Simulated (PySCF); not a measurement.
This PySCF input asks for the NMR shieldings of `CCC[C@H](C)[SiH2][CH2][AlH2]`, C$_{6}$H$_{17}$AlSi; the geometry comes from GFN2-xTB.

```python
import basis_set_exchange as bse
import numpy as np
from pyscf import gto, dft
from pyscf.prop import nmr

atoms = """
C    -2.190259    1.908541    0.835811
C    -1.309247    1.240925   -0.209968
C    -0.719010   -0.070825    0.290440
C     0.109980   -0.801351   -0.764422
C    -0.770426   -1.590712   -1.724626
Si    1.473179   -1.852971    0.073320
C     2.548043   -0.567307    0.981659
Al    1.823455    1.262000    0.592301
H    -3.027051    1.264644    1.099659
H    -1.612560    2.110920    1.735434
H    -2.585252    2.849973    0.462042
H    -0.471635    1.913338   -0.459378
H    -1.882937    1.071832   -1.123466
H    -0.080129    0.174062    1.161995
H    -1.509377   -0.728761    0.659084
H     0.640261   -0.030686   -1.350302
H    -1.309844   -2.368237   -1.186376
H    -1.500294   -0.952788   -2.221737
H    -0.163925   -2.069661   -2.489692
H     2.202195   -2.600335   -0.959890
H     0.830505   -2.823129    0.974358
H     3.588867   -0.696262    0.663302
H     2.549324   -0.796729    2.054980
H     2.119496    1.969104   -0.763113
H     1.235706    2.208560    1.677720
"""
names = dict.fromkeys(["C", "Si", "Al", "H"], "pcSseg-1")
basis = {el: gto.basis.parse(bse.get_basis(n, elements=[el], fmt="nwchem")) for el, n in names.items()}
mol = gto.M(atom=atoms, basis=basis, charge=0, verbose=0)
mf = dft.RKS(mol, xc="PBE0")
mf.grids.level = 2
mf.grids.alignment = dft.numint.BLKSIZE   # the property module wants whole blocks of grid points
mf.conv_tol = 1e-9
mf.kernel()

calc = nmr.RKS(mf)   # GIAO
C = mf.mo_coeff
Co = C[:, mf.mo_occ > 0]
resp = mf.gen_response(singlet=True, hermi=2)
def vind(x):   # induced exchange potential for any number of trial vectors
    d = np.einsum("pi,xij,qj->xpq", C, 2 * x.reshape(-1, C.shape[1], Co.shape[1]), Co, optimize=True)
    return np.einsum("xpq,pi,qj->xij", resp(d - d.transpose(0, 2, 1)), C, Co, optimize=True).ravel()
mo1, _ = nmr.rhf.solve_mo1(calc, with_cphf=vind)
sigma = calc.kernel(mo1)
for i, s in enumerate(sigma):   # ppm
    w = np.linalg.eigvalsh((s + s.T) / 2)
    print("%2d %-2s iso %8.1f  s11 %8.1f  s22 %8.1f  s33 %8.1f" % (i, mol.atom_pure_symbol(i), w.mean(), *w))
```

Problem. What does it print?

Solution. 
```
 0 C  iso    169.8  s11    158.3  s22    163.4  s33    187.7
 1 C  iso    158.1  s11    138.4  s22    166.0  s33    169.9
 2 C  iso    147.8  s11    133.4  s22    146.2  s33    163.8
 3 C  iso    159.0  s11    155.2  s22    156.7  s33    165.1
 4 C  iso    168.1  s11    151.2  s22    165.0  s33    188.1
 5 Si iso    378.7  s11    333.1  s22    374.0  s33    428.8
 6 C  iso    196.9  s11    173.1  s22    203.8  s33    213.9
 7 Al iso    310.1  s11    239.7  s22    300.6  s33    390.0
 8 H  iso     30.9  s11     26.4  s22     28.9  s33     37.2
 9 H  iso     30.5  s11     25.8  s22     29.8  s33     35.9
10 H  iso     30.4  s11     25.7  s22     27.2  s33     38.2
11 H  iso     30.4  s11     25.5  s22     30.7  s33     35.1
12 H  iso     29.8  s11     24.1  s22     31.2  s33     34.2
13 H  iso     30.3  s11     26.0  s22     31.1  s33     33.9
14 H  iso     30.5  s11     26.5  s22     30.4  s33     34.5
15 H  iso     31.0  s11     28.3  s22     29.7  s33     34.8
16 H  iso     31.0  s11     27.2  s22     28.4  s33     37.4
17 H  iso     30.2  s11     24.6  s22     29.4  s33     36.5
18 H  iso     30.4  s11     25.2  s22     28.2  s33     37.7
19 H  iso     27.3  s11     23.3  s22     25.9  s33     32.7
20 H  iso     27.7  s11     24.2  s22     26.1  s33     32.7
21 H  iso     31.6  s11     26.4  s22     28.1  s33     40.3
22 H  iso     31.3  s11     26.9  s22     27.8  s33     39.3
23 H  iso     26.4  s11     23.3  s22     25.2  s33     30.6
24 H  iso     26.3  s11     22.5  s22     26.3  s33     30.3
```

These numbers come from an equivalent density-fitted implementation of the same equations, which agrees with the script to about 0.01 ppm for H and up to a few tenths of a ppm for heavy atoms, so last digits may differ.

Size and cost of the density-fitted run: 235 basis functions, 54 s wall time on 1 thread of an x86-64 server CPU, shared host.
